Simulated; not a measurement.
Series: H-ended zinc-blende BP [110] rods of face-fused cages. Isolated molecules, 0 K electronic values unless said otherwise. Each species was relaxed from one start; no search for lower structures was made at this level.

These are PBE-D3(BJ)/def2-SVP run with values and carry that method's errors.

```csv
species,dipole moment (D),HOMO (eV),LUMO (eV),vertical ionisation energy (Delta-SCF) (eV)
B7P7H20 rod of 2 cages,11.53,-5.75,-1.77,[?]
B11P11H28 rod of 4 cages,22.25,[?],-2.46,6.87
B19P19H44 rod of 8 cages,46.60,-4.13,-3.24,5.77
B23P23H52 rod of 10 cages,[?],[?],-3.49,5.44
```

Q: Complete the blanks.

A: 
- B7P7H20 rod of 2 cages, vertical ionisation energy (Delta-SCF) (eV): 7.89
- B11P11H28 rod of 4 cages, HOMO (eV): -4.97
- B23P23H52 rod of 10 cages, dipole moment (D): 60.06
- B23P23H52 rod of 10 cages, HOMO (eV): -3.86
